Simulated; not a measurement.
Correlation energies from several functionals, in hartree. Species: Hg+ [Xe] 4f14 5d10 6s1; Eu2+ [Xe] 4f7; S4+ [Ne] 3s2. Calculated with a radial shooting solver on a logarithmic mesh with Libxc functionals: non-relativistic Kohn-Sham, LDA (Slater exchange, Perdew-Wang correlation), spin-polarised, spherical densities, point nucleus. Every spin shell is full or empty, so the densities are truly spherical. Functionals are evaluated on that one density, not self-consistently.

functional      Hg+     Eu2+       S4+
PW92        -8.2784  -6.1121   -1.0296
PZ          -8.2845  -6.1050   -1.0277
Wigner      -4.2709  -3.2203  -0.63348
Chachiyo    -8.1877  -6.0301   -1.0126
PBE         -4.8762  -3.4892  -0.44760
LYP         -4.3128  -3.2040  -0.52085
P86         -5.4741  -3.9375  -0.51837
PW91        -5.2301  -3.7609  -0.50083
AM05        -7.8027  -5.7266  -0.92787
SCAN        -4.9104  -3.5204  -0.45521
r2SCAN      -4.9242  -3.5368  -0.45947
Tao-Mo      -4.7676  -3.3944  -0.40835

Cost: 3 timed runs behind this needed 0.08 to 0.21 s of wall time each, on one thread (processor not recorded).
